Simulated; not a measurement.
**Interaction energy ladder**

The pair of HCN (SMILES C#N, atoms 1–3) and SiH₃Cl (SMILES [SiH3]Cl, atoms 4–8), both closed shells, in one local arrangement (a lower one may exist), relaxed at PBE0-D4/def2-TZVP:

```csv
atom,x (Å),y (Å),z (Å)
C1,0.2097,0.0240,-2.3063
N2,-0.9111,0.1899,-2.1353
H3,1.2565,-0.1313,-2.4554
Si4,-0.2462,0.0012,1.4135
Cl5,1.7113,-0.2531,0.8042
H6,-0.7173,1.3148,0.9266
H7,-0.2497,-0.0400,2.8941
H8,-1.0532,-1.1057,0.8586
```

Program: an electronic-structure code. Basis: def2-TZVPPD, with def2-QZVPPD for the basis limit. Cores are frozen in the correlated methods. B3LYP uses VWN-RPA correlation. Extrapolation: Hartree–Fock as exp(−7.88 √X), correlation as X^−2.97. Interaction energies count from these two fragments, frozen as in the pair, with the counterpoise correction; negative means bound.

Question: What is the interaction energy by CCSD(T) at an estimated basis limit (MP2 extrapolated from triple and quadruple zeta, plus CCSD(T) − MP2 in triple zeta)? (An estimate is asked for; the value comes from the calculation.)

Answer: Computed: -2.39 kcal/mol. Hartree–Fock alone gives -0.45 kcal/mol at the basis limit. It counts from the two fragments frozen as in the pair.

The same quantity by other methods in triple zeta, and each one's difference from that estimate:
| method | E_int (kcal/mol) | difference |
| --- | --- | --- |
| PBE-D4 | -2.53 | -0.14 |
| revPBE-D4 | -2.25 | 0.14 |
| BLYP-D4 | -2.24 | 0.15 |
| r2SCAN-D4 | -2.39 | 0.00 |
| B97M-V | -2.32 | 0.07 |
| PBE0-D4 | -2.55 | -0.16 |
| B3LYP-D4 | -2.48 | -0.09 |
| HSE06-D4 | -2.53 | -0.14 |
| wB97X-V | -2.54 | -0.15 |
| wB97M-V | -2.50 | -0.11 |
| B2PLYP | -1.25 | 1.14 |
| HF | -0.44 | 1.95 |
| MP2 | -2.28 | 0.12 |
| CCSD | -1.75 | 0.64 |
| CCSD(T) | -2.00 | 0.39 |
Differences are method less estimate.

Basis-set superposition shift (counterpoise-corrected less uncorrected): CCSD(T) 0.48; MP2 0.48; HF 0.07; PBE0-D4 0.08; wB97M-V 0.09 kcal/mol.

The T1 diagnostic stays at or below 0.015.

For scale, one of the runs: CCSD(T)/def2-TZVPPD, 241 basis functions, launched by `dft run in.yaml --threads 4 --pin off --events-out ev --progress --plain --max-ram 9574MiB`. Hardware: 4 CPU threads of an AMD EPYC 9R45, shared host. Wall time 18 s; peak host memory 4.4 GiB.
